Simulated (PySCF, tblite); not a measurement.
Isomers of C6H7OS (doublet state), one GFN2-xTB conformer each. Single-point energies are computed at B3LYP/pcH-1 (PySCF, gas phase, no added dispersion term), electronic only. GFN2-xTB treats the open shell by occupation alone, and not every SCF solution was tested for stability.

Question: Rank them by B3LYP/pcH-1 energy, lowest first (kJ/mol).
A. `O=[S@]1C=C[C]2CC1C2` [radical]
B. `[CH:1]#[C:2][C@@H:3]1[CH:4][S@:5](=[O:6])[C@H:7]1[CH3:8]` (doublet state) with C2–C3–C4–S5 -138°, C3–C4–S5–O6 125°, C4–S5–C7–C8 -135°, C2–C3–C7–S5 136°
C. `[CH:1]#[C:2][C:3]1[CH2:4][S@@:5](=[O:6])[C@@H:7]1[CH3:8]` (doublet state) with C2–C3–C4–S5 -137°, C3–C4–S5–O6 -124°, C4–S5–C7–C8 139°, C2–C3–C7–S5 138°
D. `[CH2:1][c:2]1[cH:3][cH:4][c:5]([O:6][CH3:7])[s:8]1` (doublet state) with H–C1–C2–C3 180° and 0°, C4–C5–O6–C7 180°

Answer: D (0.0), C (274.2), A (308.2), B (358.1).

As drawn, the highest has a four-membered ring, which the lowest lacks. GFN2-xTB itself gives, in the same order: 0.0, 217.0, 217.7, 294.2. Both levels put the same isomer lowest; measured from each level's own lowest isomer, the values differ by up to 90.5 kJ/mol (O=[S@]1C=C[C]2CC1C2: 217.7 against 308.2).

Question: What happens when harmonic zero-point energies from GFN2-xTB frequencies are added?

Answer: 
```csv
SMILES,ZPE (kJ/mol),electronic (kJ/mol),with ZPE (kJ/mol)
[CH2]c1ccc(OC)s1,290.2,0.0,0.0
C#C[C]1C[S@@](=O)[C@@H]1C,284.0,274.2,268.0
O=[S@]1C=C[C]2CC1C2,294.8,308.2,312.7
C#C[C@@H]1[CH][S@](=O)[C@H]1C,283.7,358.1,351.5
```

The zero-point energies span 11.1 kJ/mol. The order is unchanged.

Wall times with 15 atoms in the input: PySCF (4 runs), 82 s to 1.8 min each. They ran on one thread of various Arm Neoverse and Intel Xeon processors. The hosts were shared with other jobs, which can slow a run.
